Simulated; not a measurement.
Excited configurations of Rn: one electron is placed in a higher orbital outside [Hg] 6p5. The ground configuration is [Rn]. Calculated with a radial shooting solver on a logarithmic mesh with Libxc functionals: Dirac Kohn-Sham, PBE, spin-unpolarised, spherical densities, finite nucleus; open shells fill j = l - 1/2 first; Fermi nuclear charge, rms radius 5.6915 fm. Excitation = E - E(ground); binding = E(ion) - E, where the ion is the core of charge +1; n* = 1/sqrt(2 binding) in atomic units, and the quantum defect is n - n*.

| outer orbital | excitation (eV) | binding (eV) | n* | eigenvalue (eV) | <r> (bohr) |
|---|---|---|---|---|---|
| 5f5/2 | 9.779 | 0.916 | 3.855 | -0.431 | 17.13 |
| 6d3/2 | 8.619 | 2.076 | 2.560 | -0.621 | 7.242 |
| 6f5/2 | 10.057 | 0.637 | 4.621 | -0.366 | 28.82 |
| 7s1/2 | 6.834 | 3.861 | 1.877 | -2.092 | 5.740 |
| 7p1/2 | 8.181 | 2.514 | 2.327 | -1.297 | 7.740 |
| 7d3/2 | 9.446 | 1.248 | 3.302 | -0.668 | 14.67 |
| 7f5/2 | 10.231 | 0.463 | 5.421 | -0.288 | 43.05 |

The Delta-SCF ionisation energy is 10.694 eV (NIST Atomic Spectra Database: 10.749 eV, measured). Self-interaction in the functional shifts the binding energies and quantum defects, so they are the method's values and not measured ones. Spin polarisation and multiplet splitting are left out, so open shells lie too high by an amount that depends on their filling.

Beside tabulated values, note that spin-unpolarised runs miss the spin-polarisation part of the exchange energy of open shells.

Timing: 9 timed runs behind this needed 0.22 to 0.41 s of wall time each (median 0.25 s), on one thread (processor not recorded).
